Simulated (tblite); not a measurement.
Computed values, GFN2-xTB/tblite, gas phase, harmonic and unscaled. This tight-binding method is rough: wavenumbers can miss measured ones by several per cent, in bad cases by 10 to 20. Modes of hydrogen on phosphorus and silicon can be 10 to 20 % off. One conformer each. Open shells enter through the occupations alone, without spin polarisation, and single modes of such species can be off by tens of per cent. Thermal functions are those of the rigid rotor and harmonic oscillator, without mixing of conformers.

Question: Order these by their zero-point energy, highest first (kJ/mol).
A. `F[C@@H]1O[C@@H]1F`
B. `CN[SiH2]C([SiH3])[SiH3]`
C. `O=CN[C@]1([SiH3])C[SiH2]1`
D. `O[CH]C=O` [radical]
E. `C1PC(C(C)C)=CC1`

Answer: E (471.3), B (352.3), C (286.2), D (123.0), A (106.6).

```json
{"SMILES": "CC(C)C1=CCCP1", "atoms": "21", "mass (u)": "128.08", "symmetry number": "1", "modes under 300 cm⁻¹": "7", "ZPE (kJ/mol)": "471.3", "S translation (J/(mol K))": "169.4", "S rotation": "121.0", "S vibration": "102.9", "S spin": "0.0", "S": "393.3", "Cp": "156.0"}
{"SMILES": "CN[SiH2]C([SiH3])[SiH3]", "atoms": "19", "mass (u)": "135.04", "symmetry number": "1", "modes under 300 cm⁻¹": "10", "ZPE (kJ/mol)": "352.3", "S translation (J/(mol K))": "170.0", "S rotation": "123.2", "S vibration": "154.3", "S spin": "0.0", "S": "447.6", "Cp": "189.0"}
{"SMILES": "O=CN[C@]1([SiH3])C[SiH2]1", "atoms": "16", "mass (u)": "131.02", "symmetry number": "1", "modes under 300 cm⁻¹": "5", "ZPE (kJ/mol)": "286.2", "S translation (J/(mol K))": "169.7", "S rotation": "119.9", "S vibration": "98.8", "S spin": "0.0", "S": "388.3", "Cp": "159.9"}
{"SMILES": "O=C[CH]O", "atoms": "7", "mass (u)": "59.01", "symmetry number": "1", "modes under 300 cm⁻¹": "1", "ZPE (kJ/mol)": "123.0", "S translation (J/(mol K))": "159.7", "S rotation": "98.3", "S vibration": "17.7", "S spin": "5.8", "S": "281.5", "Cp": "63.9"}
{"SMILES": "F[C@@H]1O[C@@H]1F", "atoms": "7", "mass (u)": "80.01", "symmetry number": "1", "modes under 300 cm⁻¹": "1", "ZPE (kJ/mol)": "106.6", "S translation (J/(mol K))": "163.5", "S rotation": "104.6", "S vibration": "19.5", "S spin": "0.0", "S": "287.6", "Cp": "67.5"}
```

Entropies and Cp are for 298.15 K and 1 bar.

Run times: 4 of the runs behind this (GFN2-xTB harmonic vibrations; inputs of 7 to 21 atoms) needed 0.05 to 2.5 s of wall time each, on one thread of various Arm Neoverse and Intel Xeon processors. The hosts were shared with other jobs.
